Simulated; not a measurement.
All-electron atom: Rn0.75+ in [Xe] 4f14 5d10 6s(up 1, down 0.25) 6p6 (fractional occupations, a model configuration).

Method: scalar-relativistic Kohn-Sham, SCAN, spin-polarised, spherical densities, finite nucleus; meta-GGA in the generalised Kohn-Sham scheme; Fermi nuclear charge, rms radius 5.6915 fm; computed with a radial shooting solver on a logarithmic mesh with Libxc functionals.

Energy parts (eV):
total: -640836.42
kinetic: 734364.34
electron-nucleus: -1606663.40
Hartree: 242913.71
exchange-correlation: -11451.07

Orbitals (lengths in bohr, moments of r in powers of bohr):
orbital  occ.  eigenvalue (eV)       <r^4>
1s up       1        -98673.08   2.786e-07
1s down     1        -98673.03   2.786e-07
2s up       1        -18008.13  0.00003933
2s down     1        -18008.10  0.00003933
2p up       3        -15272.02  0.00003378
2p down     3        -15271.99  0.00003378
3s up       1        -4437.397    0.001396
3s down     1        -4437.377    0.001396
3p up       3        -3659.889    0.001599
3p down     3        -3659.864    0.001598
3d up       5        -2911.951    0.001233
3d down     5        -2911.918    0.001233
4s up       1        -1071.652     0.02945
4s down     1        -1071.629     0.02945
4p up       3        -816.0002     0.03993
4p down     3        -815.9785     0.03994
4d up       5        -533.6425     0.05224
4d down     5        -533.6016     0.05224
4f up       7        -227.1108     0.07207
4f down     7        -227.0425     0.07208
5s down     1        -213.2053      0.6256
5s up       1        -213.0926      0.6239
5p down     3        -138.7624       1.056
5p up       3        -138.6301       1.056
5d up       5         -55.3245       2.800
5d down     5         -55.2591       2.760
6s up       1         -30.2357       21.69
6s down  0.25         -29.4330       22.09
6p up       3         -14.9967       57.44
6p down     3         -14.3423       62.46

The highest occupied level is 6p down at -14.342 eV. Spin moment in Bohr magnetons: 0.75. Summed over all electrons, <r^2> = 68.14 bohr^2, which gives a Langevin (diamagnetic) susceptibility term of -54 x 10^-6 cm^3/mol. The spin density at the nucleus is 429.6 e/bohr^3 (1s 1.1, 2s 0.4, 3s 1.0, 4s 1.6, 5s 6.5, 6s 418.9).

Run on one thread of a shared host, so times are rough (AMD EPYC 7R43 64-Core Processor): 0.36 s of CPU time, 0.36 s wall, 18 iterations on 2381 mesh points.
